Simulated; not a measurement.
Reactions of `OB[SiH](O)F`.

Computed with an electronic-structure code on PBE0-D4/def2-TZVP structures; ΔE is electronic, products minus reactants. CCSD(T)/CBS is the MP2 limit (def2-TZVPP, def2-QZVPP) plus CCSD(T) − MP2 in def2-TZVPP, frozen cores. This one scheme is used for every species. DFT in def2-TZVPP. B3LYP here is the variant with VWN-RPA as its local correlation; programs differ in this. For Ga, Ge outer-core shells are correlated without core-valence functions, which leaves a few kJ/mol of doubt a bond. Scalar relativity is left out up to krypton. Each species was taken in one conformer, which may not be the lowest. Close contacts that the SMILES don't draw, and that count in the energies: Ga···O 2.21 Å in `OB[NH][GaH2]`.

| reaction | CCSD(T)/CBS(def2) (kJ/mol) |
| --- | --- |
| `OB[SiH](O)F` + `CS[SiH3]` → `OBCS[SiH3]` + `O[SiH2]F` | -38 |
| `OB[SiH](O)F` + NH₃ → `N[SiH](O)F` + `BO` | -106 |
| `OB[SiH](O)F` + `[NH2][GaH2]` → `OB[NH][GaH2]` + `O[SiH2]F` | -131 |
| `OB[SiH](O)F` + `C=N` → `C=N[SiH](O)F` + `BO` | -85 |
| `OB[SiH](O)F` + `C[NH][GeH3]` → `C[N]([GeH3])[SiH](O)F` + `BO` | ? |
| `OB[SiH](O)F` + `O[SiH]` → `B[SiH](O)F` + `O[Si]O` | ? |
| `OB[SiH](O)F` + `N[SiH](O)Cl` → `O[Si@H](F)N[Si@H](O)Cl` + `BO` | -120 |
| `OB[SiH](O)F` + `N[Si](O)(F)F` → `O[SiH](F)N[Si](O)(F)F` + `BO` | -116 |
| `OB[SiH](O)F` + `[SiH3]N[SiH3]` → `OBN([SiH3])[SiH3]` + `O[SiH2]F` | ? |
| `OB[SiH](O)F` + `N#CO` → `N#COBO` + `O[SiH2]F` | -158 |

Problem. Fill in the missing values. (Estimate.)

Solution. The calculation gave: `OB[SiH](O)F` + `C[NH][GeH3]` → `C[N]([GeH3])[SiH](O)F` + `BO`: -120.6 kJ/mol; `OB[SiH](O)F` + `O[SiH]` → `B[SiH](O)F` + `O[Si]O`: -21.3 kJ/mol; `OB[SiH](O)F` + `[SiH3]N[SiH3]` → `OBN([SiH3])[SiH3]` + `O[SiH2]F`: -145.1 kJ/mol.

Largest T1 diagnostic: 0.016, for `O[SiH]`.

Wall-clock times of runs on species here (4 to 14 atoms): PBE0-D4/def2-TZVPP single point (24 runs), 0.3 to 12 s each on 2 to 4 threads, plus one NVIDIA H100 GPU for 3 of the runs; PBE0-D4/def2-TZVP vibrational analysis (20 runs), 6 s to 5.4 min each on 2 to 4 threads. They ran on various AMD EPYC, Arm Neoverse and Intel Xeon processors (where recorded). Some hosts and some GPUs were shared with other jobs. The program was a development build.
